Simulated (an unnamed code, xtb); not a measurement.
One start relaxed at several levels (xtb for GFN2-xTB, else the unnamed code in def2-TZVP with def2 ECPs; the unnamed code runs restricted): WF3Cl3, start shape: pentagonal pyramidal, Cl at the apex.

```xyz
7

W      0.0189    -0.1713    -0.0595
Cl     0.8682     1.6291     1.8355
Cl    -0.2430     1.5805    -2.1611
Cl    -2.6017     0.6429    -0.2133
F     -1.2429    -1.4942     1.3026
F      1.2774    -1.9515     0.6075
F      1.9230    -0.2358    -1.3118
```
Charge 0, spin multiplicity 1.

Bonds are judged by distance (1.2 times the sum of covalent radii, 1.32 for bridging hydrogen, 1.5 where pieces are held stiffly; atoms across a flat four-ring of two O, N, S or halogen bridges, and doubly bridged s-block atoms, are not joined).

| level | first stationary point | lowering from it (kcal/mol) | final structure | point group | Cl–W bonds (Å) | F–W bonds (Å) | lowest mode (cm⁻¹) | rough cost (core-s, shared machine) |
|---|---|---|---|---|---|---|---|---|
| GFN2-xTB | minimum | 0.0 | same bonds, octahedral, trans Cl/F, Cl/F, Cl/F | C3v | 2.237 | 1.858 to 1.859 | 85 | - |
| PBE | minimum | 0.0 | same bonds, octahedral, trans Cl/F, Cl/F, Cl/F | C3v | 2.289 | 1.874 | 107 | 300 |
| B3LYP (VWN5) | minimum | 0.0 | same bonds, octahedral, trans Cl/F, Cl/F, Cl/F | C3v | 2.288 | 1.864 | 106 | 600 |

Spin–orbit coupling is left out, which matters for heavy atoms.
GFN2-xTB: Another start of this set ends 7.17 kcal/mol lower at this level (octahedral, trans Cl/Cl, Cl/F, F/F; that end against this one: Cl–W 2.24/2.29 against 2.24 Å; sorted bond angles differing by up to 89°; C2v).
PBE: Another start of this set ends 1.10 kcal/mol lower at this level (octahedral, trans Cl/Cl, Cl/F, F/F; that end against this one: sorted bond angles differing by up to 91°; C2v).
B3LYP (VWN5): Another start of this set ends 1.50 kcal/mol lower at this level (octahedral, trans Cl/Cl, Cl/F, F/F; that end against this one: sorted bond angles differing by up to 91°; C2v).
